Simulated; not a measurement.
The numbers below are computed, except where a source is named.
All-electron atom: Co II in [Ar] 3d7.75 4d0.25 (fractional occupations, a model configuration).

Code: a radial shooting solver on a logarithmic mesh with Libxc functionals. Model: scalar-relativistic Kohn-Sham, PBE, spin-polarised, spherical densities, finite nucleus; open shells are filled with parallel spins first; Fermi nuclear charge, rms radius 3.7875 fm.

Energy parts (eV):
total: -37901.333
kinetic: 38390.382
electron-nucleus: -90647.996
Hartree: 15971.195
exchange-correlation: -1614.915

Orbitals (lengths in bohr, moments of r in powers of bohr; <r^-3> diverges for s and p1/2; r(90%) holds 90 % of the orbital's charge):
orbital,occ.,eigenvalue (eV),<1/r>,<r^-3>,r(90%)
1s up,1,-7598.645,27.03,-,0.100
1s down,1,-7598.652,27.03,-,0.100
2s up,1,-904.3453,5.812,-,0.396
2s down,1,-903.2624,5.817,-,0.396
2p up,3,-775.2294,5.704,549.0,0.368
2p down,3,-774.4134,5.708,549.9,0.368
3s up,1,-109.1038,1.826,-,1.17
3s down,1,-106.7353,1.822,-,1.17
3p up,3,-72.4611,1.678,68.35,1.27
3p down,3,-70.1382,1.673,67.80,1.28
3d up,5,-15.3851,1.262,5.658,1.93
3d down,2.75,-13.3110,1.234,5.440,2.03
4s up,0,-12.7304,0.4863,-,4.01
4s down,0,-11.9579,0.4771,-,4.07
4p up,0,-7.6226,0.3683,3.168,5.34
4p down,0,-6.9880,0.3634,3.021,5.36
4d up,0.25,-3.0632,0.1842,0.1307,10.3

The highest occupied level is 4d up at -3.063 eV. The configuration is held as typed, so some empty levels lie below it. The electron density at the nucleus is 1.736e+04 e/bohr^3 (large components only). Summed over all electrons, <r^2> = 33.06 bohr^2, which gives a Langevin (diamagnetic) susceptibility term of -26.2 x 10^-6 cm^3/mol. The density falls to 0.001 e/bohr^3 at r = 3.38 bohr. Spin moment in Bohr magnetons: 2.5.

Time and hardware: the calculation behind this needed 0.21 s (wall time) on one thread (processor not recorded).
